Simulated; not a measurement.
`[NH2][AlH][AlH2]` + `NC(O)=S` → `NC(=S)[O][AlH2]` + `[NH2][AlH2]`  (cleavage of the Al–Al bond)

Gas-phase electronic energies from the program, PBE0-D4/def2-TZVP geometries. CCSD(T)/CBS adds triple-zeta CCSD(T) − MP2 to the extrapolated MP2 energy (def2 sets, frozen cores). This one scheme is used for every species. DFT in def2-TZVPP. B3LYP here is the variant with VWN-RPA as its local correlation; programs differ in this. Each species was taken in one conformer, which may not be the lowest.

`[NH2][AlH][AlH2]`:

Cartesian coordinates in Å:
```
N 1.003 1.207 -0.893
Al 0.339 0.563 0.620
Al -1.183 -1.530 0.426
H 0.835 0.816 -1.806
H 1.603 2.014 -0.967
H 0.762 1.361 1.932
H -1.951 -2.175 1.668
H -1.408 -2.255 -0.980
```

`NC(O)=S`:

```xyz
7

N     0.718   -0.010    0.757
C    -0.329    0.026   -0.069
O     0.056   -0.112   -1.342
S    -1.903    0.214    0.382
H     0.561    0.085    1.743
H     1.650   -0.127    0.399
H    -0.753   -0.076   -1.869
```

`NC(=S)[O][AlH2]`:

Cartesian coordinates in Å:
```
N 0.818 0.944 0.732
C 0.392 -0.297 1.041
S 0.766 -1.045 2.455
O -0.357 -0.870 0.109
Al -1.018 -0.597 -1.440
H 0.581 1.387 -0.140
H 1.390 1.428 1.399
H -1.881 -1.753 -2.054
H -0.690 0.803 -2.103
```

`[NH2][AlH2]`:

Cartesian coordinates in Å:
```
N 0.682 -0.380 0.520
Al -0.602 0.336 -0.459
H 1.657 -0.395 0.269
H 0.544 -0.832 1.409
H -0.197 1.006 -1.835
H -2.083 0.265 0.096
```

(1) Is it downhill or uphill in electronic energy at CCSD(T)/CBS, and by how much? (Best estimate.)

(2) What do these levels give: PBE-D4, PBE0-D4, B3LYP-D4, ωB97M-V, PBE0, MP2/def2-TZVPP, SCS-MP2/def2-TZVPP, CCSD/def2-TZVPP, MP2/def2-QZVPP, SCS-MP2/def2-QZVPP, HF/CBS(def2), CCSD/CBS(def2)? (An estimate is asked.)

Largest T1 diagnostic among the species: 0.017.

Answers

(1) The program gave: Downhill: ΔE = -26.1 kcal/mol.

(2) The program gave: PBE-D4 -21.3, PBE0-D4 -22.0, B3LYP-D4 -27.6, ωB97M-V -28.0, PBE0 -21.4, MP2/def2-TZVPP -28.3, SCS-MP2/def2-TZVPP -28.2, CCSD/def2-TZVPP -25.7, MP2/def2-QZVPP -28.9, SCS-MP2/def2-QZVPP -28.7, HF/CBS(def2) -28.8, CCSD/CBS(def2) -26.2 kcal/mol.

The D4 term adds −1.1 kcal/mol with B3LYP and −0.6 kcal/mol with PBE0; it sums over pairs of atoms, weighted by their polarisabilities, and B3LYP, whose exchange is more repulsive, gets the larger term. From PBE to PBE0 (25 % exact exchange), in def2-TZVPP and without D4, ΔE moves by −0.8 kcal/mol.

Wall-clock times of runs on species here (6 to 9 atoms): PBE-D4/def2-TZVPP single point (4 runs), 1.7 to 2.3 s each on 2 to 4 threads; B3LYP-D4/def2-TZVPP single point (4 runs), 2.9 to 3.2 s each on 2 to 4 threads; wB97M-V/def2-TZVPP single point (4 runs), 7.6 to 10 s each on 2 to 4 threads; MP2/def2-QZVPP single point (3 runs), 12 to 14 s each on 2 to 4 threads; CCSD(T)/def2-TZVPP single point (4 runs), 8 to 66 s each on 2 to 4 threads; CCSD(T)/def2-QZVPP single point, 77 s on 2 threads. They ran on Arm Neoverse V1 or Arm Neoverse V2 (where recorded). Some hosts were shared, and the program was a development build.
